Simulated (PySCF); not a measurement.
This PySCF input asks for the NMR shieldings of `CC(=O)C1=CP=CC(Br)=N1`, C6H5BrNOP; the geometry comes from GFN2-xTB.

```python
import basis_set_exchange as bse
import numpy as np
from pyscf import gto, dft
from pyscf.prop import nmr

atoms = """
C    -2.170611   -1.114033    0.163086
C    -1.695182    0.283937   -0.078988
O    -2.423600    1.229718   -0.259580
C    -0.199180    0.451517   -0.085031
C     0.327517    1.714195   -0.302347
P     2.025298    2.074966   -0.339344
C     2.642740    0.478639   -0.044141
C     1.816900   -0.611454    0.136316
Br    2.636481   -2.322764    0.454890
N     0.511616   -0.650490    0.123090
H    -1.766245   -1.769819   -0.604568
H    -1.788077   -1.464153    1.119062
H    -3.256157   -1.148384    0.154952
H    -0.379818    2.519219   -0.457238
H     3.713903    0.336897   -0.002069
"""
names = dict.fromkeys(["C", "O", "P", "Br", "N", "H"], "pcSseg-1")
basis = {el: gto.basis.parse(bse.get_basis(n, elements=[el], fmt="nwchem")) for el, n in names.items()}
mol = gto.M(atom=atoms, basis=basis, charge=0, verbose=0)
mf = dft.RKS(mol, xc="PBE0")
mf.grids.level = 2
mf.grids.alignment = dft.numint.BLKSIZE   # the property module wants whole blocks of grid points
mf.conv_tol = 1e-9
mf.kernel()

calc = nmr.RKS(mf)   # GIAO
C = mf.mo_coeff
Co = C[:, mf.mo_occ > 0]
resp = mf.gen_response(singlet=True, hermi=2)
def vind(x):   # induced exchange potential for any number of trial vectors
    d = np.einsum("pi,xij,qj->xpq", C, 2 * x.reshape(-1, C.shape[1], Co.shape[1]), Co, optimize=True)
    return np.einsum("xpq,pi,qj->xij", resp(d - d.transpose(0, 2, 1)), C, Co, optimize=True).ravel()
mo1, _ = nmr.rhf.solve_mo1(calc, with_cphf=vind)
sigma = calc.kernel(mo1)
for i, s in enumerate(sigma):   # ppm
    w = np.linalg.eigvalsh((s + s.T) / 2)
    print("%2d %-2s iso %8.1f  s11 %8.1f  s22 %8.1f  s33 %8.1f" % (i, mol.atom_pure_symbol(i), w.mean(), *w))
```

Q: What are the results?

A: 
```
 0 C  iso    157.3  s11    138.5  s22    150.3  s33    183.3
 1 C  iso    -17.8  s11   -115.0  s22    -28.0  s33     89.8
 2 O  iso   -330.4  s11   -923.5  s22   -428.1  s33    360.2
 3 C  iso     30.4  s11    -68.1  s22     30.0  s33    129.4
 4 C  iso     34.3  s11   -133.5  s22     34.7  s33    201.7
 5 P  iso     25.7  s11   -333.4  s22    -92.4  s33    502.8
 6 C  iso     21.0  s11   -143.4  s22     46.4  s33    160.1
 7 C  iso     17.7  s11    -66.0  s22     41.4  s33     77.8
 8 Br iso   1709.6  s11    962.7  s22   1282.7  s33   2883.5
 9 N  iso    -84.9  s11   -374.0  s22   -127.0  s33    246.4
10 H  iso     28.5  s11     24.1  s22     29.8  s33     31.7
11 H  iso     28.5  s11     24.0  s22     29.8  s33     31.7
12 H  iso     29.5  s11     25.4  s22     28.1  s33     34.8
13 H  iso     21.9  s11     19.0  s22     19.1  s33     27.6
14 H  iso     22.3  s11     17.9  s22     19.1  s33     30.0
```

These numbers come from an equivalent density-fitted implementation of the same equations, which agrees with the script to about 0.01 ppm for H and up to a few tenths of a ppm for heavy atoms, so last digits may differ.

Relativistic effects, spin–orbit coupling among them, are left out; they matter for Br and for the light atoms bonded to it.

Size and cost of the density-fitted run: 226 basis functions, about 2 core-minutes.
